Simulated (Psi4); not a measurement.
The aim was a calculation of C$_{2}$H$_{4}$, charge +1, doublet, at a GFN2-xTB geometry (a state made from the parent by changing its charge; the spin is typed, not shown lowest) with B3LYP/def2-TZVP (Psi4).

Here is a job for Psi4.
```
memory 2 GB

molecule mol {
1 2
C 
C  1 1.307054
H  1 1.097147 2 125.036133
H  1 1.097147 3 109.927735 2 179.999999
H  6 1.097147 1 125.036132 3 -30.536123
H  2 1.097147 5 109.927735 1 180.000000
}

set {
  basis def2-tzvp
  reference uks
}

energy('b3lyp')
print_variables()
```

It wrote (shortened):

```
Traceback (most recent call last):
  File "psi4", line 375, in <module>
  File "<string>", line 15, in <module>
  File "site-packages/psi4/driver/molutil.py", line 288, in geometry

RuntimeError:
Fatal Error: Error finding defined anchor atom 6
The most recent 5 function calls were:

psi::PsiException::PsiException(std::__cxx11::basic_string<char, std::char_traits<char>, std::allocator<char> >, char const*, int)

Printing out the relevant lines from the Psithon --> Python processed input file:
    from psi4.driver.wrapper_database import database, db, DB_RGT, DB_RXN
    from psi4.driver.wrapper_autofrag import auto_fragments
    psi4_io = core.IOManager.shared_object()
    core.set_memory_bytes(2000000000)

--> mol = geometry("""
    1 2
    C
    C  1 1.307054
    H  1 1.097147 2 125.036133
    H  1 1.097147 3 109.927735 2 179.999999

!----------------------------------------------------------------------------------!
!                                                                                  !
! Fatal Error: Error finding defined anchor atom 6                                 !
! The most recent 5 function calls were:                                           !
! psi::PsiException::PsiException(std::__cxx11::basic_string<char,                 !
!     std::char_traits<char>, std::allocator<char> >, char const*, int)            !
!                                                                                  !
!----------------------------------------------------------------------------------!
```

Task: Find the mistake and give the fix.

Result: Row 5 of the Z-matrix refers to an atom that comes later. The program stops before any SCF cycle: `Fatal Error: Error finding defined anchor atom 6`. Mend: refer to earlier atoms only.
```diff
 H  1 1.097147 3 109.927735 2 179.999999
-H  6 1.097147 1 125.036132 3 -30.536123
+H  2 1.097147 1 125.036132 3 -30.536123
 H  2 1.097147 5 109.927735 1 180.000000
```
The mended run converges to -78.23687 Eh.
